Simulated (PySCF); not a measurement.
Several orderings of computed values.

Each SMILES stands for a single optimised conformer of the isolated species, non-relativistic unless stated. Electronic properties by PySCF.

The conformers computed, where there is a choice (atom-mapped SMILES and torsion angles):
- `[H]/[C:1]=[CH:2]\[S:3](=[O:4])(=[O:5])[CH2:6][CH:7]=[CH2:8]`: C1–C2–S3–O4 -13°, C2–S3–C6–C7 65°, S3–C6–C7–C8 -99°
- `[CH2:1]=[C:2]1[CH2:3][C:4]([NH-:5])[C@H:6]1[CH3:7]`: H–N5–C4–C3 -161°
- `[CH2+:1][C:2]([F:3])/[CH:4]=[C:5](\[CH3:6])[CH2:7][F:8]`: C1–C2–C4–C5 179°, C4–C5–C7–F8 -1°
- `[CH3:1][O:2][CH:3][O:4][CH:5]([CH3:6])[CH3:7]`: C1–O2–C3–O4 30°, O2–C3–O4–C5 114°, C3–O4–C5–C6 164°
- `[CH3:1][C:2]#[C:3][SiH2:4][N:5]([SiH3:6])[CH:7][O-:8]`: C2–C3–Si4–N5 -9°, C3–Si4–N5–Si6 81°, Si4–N5–C7–O8 160°
- `[N:1]#[C:2][C@H:3]1[CH2:4][Si@@H:5]([O:6][SiH3:7])[CH2:8]1`: C4–Si5–O6–Si7 53°
- `[SH:1][C@@H:2]1[CH2:3][C@@:4]12[C:5]=[CH:6][CH:7]=[CH:8]2`: H–S1–C2–C3 150°

The conformers of `CC1=[C]S(=O)(=O)CC1` [doublet state] aren't listed.

Question: Rank by isotropic g value, lowest first (unrestricted B3LYP/pcH-1, mean-field spin–orbit at GFN2-xTB geometries).
A. `[H]/[C]=C\S(=O)(=O)CC=C` [radical]
B. `[CH2+][C](F)/C=C(\C)CF` [radical]
C. `C=C1C[C]([NH-])[C@H]1C` [radical]
D. `CC1=[C]S(=O)(=O)CC1` [radical]

Answer: D (2.00198), B (2.00284), C (2.00305), A (2.00352).

Give the two extremes of that set as shifts from the free-electron value 2.002319.

`CC1=[C]S(=O)(=O)CC1` [doublet state]: -340 ppm; `[H]/[C]=C\S(=O)(=O)CC=C` [doublet state]: +1210 ppm.

Question: Rank by smallest rotational constant, lowest first (GFN2-xTB).
A. `CC1=CS(=O)(=O)C[CH]1` [radical]
B. `C[C@H]1C=C[CH]S1(=O)=O` [radical]
C. `C=C1C[C]([NH-])[C@H]1C` [radical]
D. `[CH2+][C](F)/C=C(\C)CF` [radical]
E. `CC#C[SiH2]N([SiH3])[CH][O-]` [radical]
F. `CO[CH]OC(C)C` [radical]
G. `S[C@@H]1C[C@@]12[C]=CC=C2` [radical]
H. `N#C[C@H]1C[Si@@H](O[SiH3])C1`

Answer: E (0.599 GHz), H (0.703 GHz), D (0.930 GHz), G (1.075 GHz), A (1.222 GHz), F (1.394 GHz), B (1.464 GHz), C (1.849 GHz).

Give the two extremes of that set in cm⁻¹.

`CC#C[SiH2]N([SiH3])[CH][O-]` [charge -1 and doublet state]: 0.0200 cm⁻¹; `C=C1C[C]([NH-])[C@H]1C` [charge -1 and doublet state]: 0.0617 cm⁻¹.

Cost: 10 timed runs behind this (inputs of 15 to 18 atoms) needed 38 s to 2.3 min of wall time each (median 82 s), on one thread of various AMD EPYC and Arm Neoverse processors. The hosts were shared with other jobs, which can slow a run.
